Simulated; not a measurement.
Consider the isomerisation: `Cl[SiH2][ZnH]` → `[SiH3][Zn][Cl]`.

Computed with an electronic-structure code on PBE0-D4/def2-TZVP structures; ΔE is electronic, products minus reactants. CCSD(T)/CBS is the MP2 limit (def2-TZVPP, def2-QZVPP) plus CCSD(T) − MP2 in def2-TZVPP, frozen cores. Scalar relativity is left out up to krypton.

`Cl[SiH2][ZnH]`:

Cartesian coordinates in Å:
```
Cl -0.168 0.567 2.245
Si 0.104 -0.544 0.504
Zn -0.166 0.914 -1.364
H 1.455 -1.162 0.612
H -0.879 -1.660 0.564
H -0.345 1.885 -2.562
```

`[SiH3][Zn][Cl]`:

```xyz
6

Si   -0.047    0.027    0.872
Zn    0.078   -0.045   -1.473
Cl    0.192   -0.110   -3.586
H    -0.214   -1.342    1.430
H     1.193    0.616    1.444
H    -1.203    0.854    1.312
```

```
          level  ΔE (kcal/mol)
CCSD/def2-TZVPP          -16.1
 MP2/def2-QZVPP          -16.5
```

**Question.** What does CCSD(T)/CBS give? (Best estimate.)

**Answer.** The calculation gave: -17.2 kcal/mol. The listed levels differ from it by 1.1, 0.7 kcal/mol.

**Question.** What do rigid-rotor, harmonic-oscillator terms from PBE0-D4/def2-TZVP frequencies (298.15 K, 1 bar) make of the CCSD(T)/CBS value? (Estimate.)

**Answer.** The program gave: ΔZPE = +0.5 kcal/mol, ΔH = -16.4 kcal/mol, ΔS = -7 J/(mol·K), ΔG = -16.0 kcal/mol.

Largest T1 diagnostic among the species: 0.014.

In def2-TZVPP, CCSD(T) changes the Hartree–Fock value by +2.8 kcal/mol (the triples alone add +0.4 kcal/mol) and MP2 by +3.0 kcal/mol. From PBE to PBE0 (25 % exact exchange), in def2-TZVPP and without D4, ΔE moves by −0.7 kcal/mol.

Wall-clock times of runs on species here (6 atoms): PBE0-D4/def2-TZVPP single point (2 runs), 2.6 to 3.3 s each; PBE0-D4/def2-TZVP relaxation (2 runs), 12 s each; PBE0-D4/def2-TZVP vibrational analysis (2 runs), 68 to 77 s each. They ran on 2 threads of AMD EPYC 7B13 or Arm Neoverse V2. The hosts were shared, so the times are rough. The program was a development build.
